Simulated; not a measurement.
Reactions of C$_{2}$H$_{5}$AlBF (`B[C](=C)[AlH][F]`).

Calculated with an electronic-structure code (gas phase, PBE0-D4/def2-TZVP geometries, no zero-point term in ΔE). CCSD(T)/CBS is the MP2 limit (def2-TZVPP, def2-QZVPP) plus CCSD(T) − MP2 in def2-TZVPP, frozen cores. This one scheme is used for every species, atoms too. DFT in def2-TZVPP. No spin–orbit coupling; open shells (•) take unrestricted orbitals. Spin–orbit coupling would lower the free atoms: a little for Al, B, C, F. For Br, Ge, Se outer-core shells are correlated without core-valence functions, so the limit isn't a true one: a few kJ/mol of doubt a bond, and 10 to 20 or more in all where bonds break to atoms. Scalar relativity is left out up to krypton. One conformer a species, not always the lowest. Close contacts that the SMILES don't draw, and that count in the energies: H···Al 1.97 Å in `C[B]1[AlH][CH]1F`.

```csv
reaction,ωB97X-V (kJ/mol),PBE-D4 (kJ/mol),CCSD/CBS(def2) (kJ/mol),HF/CBS(def2) (kJ/mol),CCSD(T)/CBS(def2) (kJ/mol)
`B[C](=C)[AlH][F]` + HCl → `C=[C](Cl)[AlH][F]` + BH₃,73,74,78,77,78
`B[C](=C)[AlH][F]` + HBr → `[F][AlH][Br]` + `BC=C`,-158,-153,-163,-174,-160
`B[C](=C)[AlH][F]` + `O[SiH2]F` → `BC(=C)O[SiH2]F` + `[F][AlH2]`,69,64,80,75,78
`B[C](=C)[AlH][F]` + HBr → `BC(=C)Br` + `[F][AlH2]`,51,46,55,57,53
`B[C](=C)[AlH][F]` → Al• + B• + 2 C• + F• + 5 H•,3821,3874,3764,2942,3816
`B[C](=C)[AlH][F]` + `N=CCl` → `N=[C](Cl)[AlH][F]` + `BC=C`,-10,-17,-11,-7,-13
`B[C](=C)[AlH][F]` + CH₃NH₂ → `C[NH][AlH][F]` + `BC=C`,-91,-88,-93,-95,-91
`B[C](=C)[AlH][F]` + `[OH][GeH3]` → `B[O][GeH3]` + `C=[CH][AlH][F]`,-129,-125,-128,-134,-128
`B[C](=C)[AlH][F]` → `C[B]1[AlH][CH]1F`,271,213,292,360,280
`B[C](=C)[AlH][F]` + H₂Se → `[F][AlH][SeH]` + `BC=C`,-116,-117,-121,-123,-120
```

Largest T1 diagnostic: 0.018, for Al•.

Wall-clock times of runs on species here (2 to 12 atoms): PBE-D4/def2-TZVPP single point (21 runs), 0.25 to 3.8 s each; PBE0-D4/def2-TZVP vibrational analysis (20 runs), 1.5 s to 3.5 min each. They ran on 2 to 4 threads of various AMD EPYC, Arm Neoverse and Intel Xeon processors (where recorded). Some hosts were shared, so the times are rough. The program was a development build.
